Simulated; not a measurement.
Reactions of `[F][AlH][NH][SiH3]`.

Isolated molecules relaxed with PBE0-D4/def2-TZVP; ΔE leaves out vibrations. CBS: MP2 limit from def2 TZ/QZ plus the TZ coupled-cluster correction, frozen cores. This one scheme is used for every species, atoms too. DFT in def2-TZVPP. Open shells (•) are unrestricted, without spin–orbit coupling. Spin–orbit coupling would lower the free atoms: a little for Al, F, Si. Elements past krypton have def2 core potentials. Bonds to Ge, Te are less sure, by a few kJ/mol each and by 10 to 20 or more in all where they break to atoms, as the def2 sets lack core-valence functions. Scalar relativity is left out up to krypton. Each species was taken in one conformer, which may not be the lowest.

```json
{"reaction": "`[F][AlH][NH][SiH3]` + `C[BH][GeH3]` → `C[B]([GeH3])[AlH][F]` + `N[SiH3]`", "B2PLYP (kcal/mol)": "33.2", "CCSD(T)/CBS(def2) (kcal/mol)": "32.2"}
{"reaction": "`[F][AlH][NH][SiH3]` + `F[SiH3]` → `F[SiH2][AlH][NH][SiH3]` + H–F", "B2PLYP (kcal/mol)": "49.9", "CCSD(T)/CBS(def2) (kcal/mol)": "47.0"}
{"reaction": "`[F][AlH][NH][SiH3]` + `[SiH3][SiH2][TeH]` → `[SiH3][NH][AlH][TeH]` + `F[SiH2][SiH3]`", "B2PLYP (kcal/mol)": "3.4", "CCSD(T)/CBS(def2) (kcal/mol)": "3.5"}
{"reaction": "`[F][AlH][NH][SiH3]` + CH₃NH₂ → `C[NH][AlH][F]` + `N[SiH3]`", "B2PLYP (kcal/mol)": "2.6", "CCSD(T)/CBS(def2) (kcal/mol)": "3.2"}
{"reaction": "`[F][AlH][NH][SiH3]` + H₂O → `[OH][AlH][NH][SiH3]` + H–F", "B2PLYP (kcal/mol)": "13.0", "CCSD(T)/CBS(def2) (kcal/mol)": "12.8"}
{"reaction": "`[F][AlH][NH][SiH3]` + `[SiH3]S` → `[F][AlH][S][SiH3]` + `N[SiH3]`", "B2PLYP (kcal/mol)": "-2.4", "CCSD(T)/CBS(def2) (kcal/mol)": "-3.2"}
{"reaction": "`[F][AlH][NH][SiH3]` + H₂ → `[F][AlH2]` + `N[SiH3]`", "B2PLYP (kcal/mol)": "21.0", "CCSD(T)/CBS(def2) (kcal/mol)": "22.1"}
{"reaction": "`[F][AlH][NH][SiH3]` → Al• + F• + 5 H• + N• + Si•", "B2PLYP (kcal/mol)": "709.0", "CCSD(T)/CBS(def2) (kcal/mol)": "719.8"}
{"reaction": "`[F][AlH][NH][SiH3]` + `N[SiH2]N` → `N[SiH2][NH][AlH][F]` + `N[SiH3]`", "B2PLYP (kcal/mol)": "0.8", "CCSD(T)/CBS(def2) (kcal/mol)": "0.9"}
{"reaction": "`[F][AlH][NH][SiH3]` → `[F][AlH]`• + `[NH][SiH3]`•", "B2PLYP (kcal/mol)": "115.3", "CCSD(T)/CBS(def2) (kcal/mol)": "120.4"}
```

Largest T1 diagnostic: 0.018, for Al•.

Wall-clock times of runs on species here (2 to 12 atoms): PBE0-D4/def2-TZVPP single point (22 runs), 0.05 to 6 s each on 2 to 4 threads; PBE0-D4/def2-TZVP relaxation (22 runs), 0.15 to 99 s each on 2 to 4 threads; CCSD(T)/def2-TZVPP single point (22 runs), 0.1 s to 6.9 min each on 2 to 4 threads, plus one NVIDIA H100 GPU for one of the runs; PBE0-D4/def2-TZVP vibrational analysis (19 runs), 0.15 s to 4.2 min each on 2 to 4 threads. They ran on various AMD EPYC, Arm Neoverse and Intel Xeon processors (where recorded). Some hosts and some GPUs were shared, so the times are rough. The program was a development build.
